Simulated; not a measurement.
Compare A (`C1C[SiH2][SiH2]1`) with its isomer B (`[SiH3]/C=C/[SiH3]`).

Isolated molecules relaxed with PBE0-D4/def2-TZVP; ΔE leaves out vibrations. CCSD(T)/CBS is the MP2 limit (def2-TZVPP, def2-QZVPP) plus CCSD(T) − MP2 in def2-TZVPP, frozen cores. This one scheme is used for every species. DFT in def2-TZVPP.

(1) Which isomer does CCSD(T)/CBS put lower? Give the gap. (Best estimate.)

(2) Give E(B) − E(A) in kcal/mol with r2SCAN-D4, PBE-D4, B2PLYP, LDA (SPW92), CCSD(T)/def2-SVP, BLYP-D4, CCSD/def2-TZVPP. (Best estimate.)

(3) Does the order hold for the free energy at 298.15 K (harmonic terms from PBE0-D4)? (Estimate.)

Largest T1 diagnostic: 0.012.

Answers

(1) The program gave: A, by 7.8 kcal/mol.

(2) The calculation gave: r2SCAN-D4 10.4, PBE-D4 12.9, B2PLYP 5.5, LDA (SPW92) 18.1, CCSD(T)/def2-SVP 5.9, BLYP-D4 3.6, CCSD/def2-TZVPP 6.8. None reverses the order clearly.

(3) The program gave: Yes: G(B) − G(A) = +2.5 kcal/mol.

Leaving LDA and LC-ωPBE aside and taking each functional with its dispersion term where it has one, the values spread over 10.3 kcal/mol, from BLYP-D4 to PBE0-D4. LDA lies +5.9 kcal/mol from PBE without D4. The D4 term adds +1.1 kcal/mol with B3LYP and +0.5 kcal/mol with PBE0; it sums over pairs of atoms, weighted by their polarisabilities, and B3LYP, whose exchange is more repulsive, gets the larger term.

B3LYP here is the variant with VWN-RPA as its local correlation; programs differ in this.

Wall times of runs on species here (12 atoms): BLYP-D4/def2-TZVPP single point (2 runs), 2.1 to 2.6 s each on 2 to 4 threads; PBE0-D4/def2-TZVPP single point (2 runs), 3 to 3.9 s each on 2 to 4 threads; MP2/def2-QZVPP single point, 22 s on 4 threads; CCSD(T)/def2-QZVPP single point, 1.9 min on one NVIDIA H100 GPU, with 2 threads. The processor was AMD EPYC 7R13. The hosts and some GPUs were shared, so the times are rough. The program was a development build.
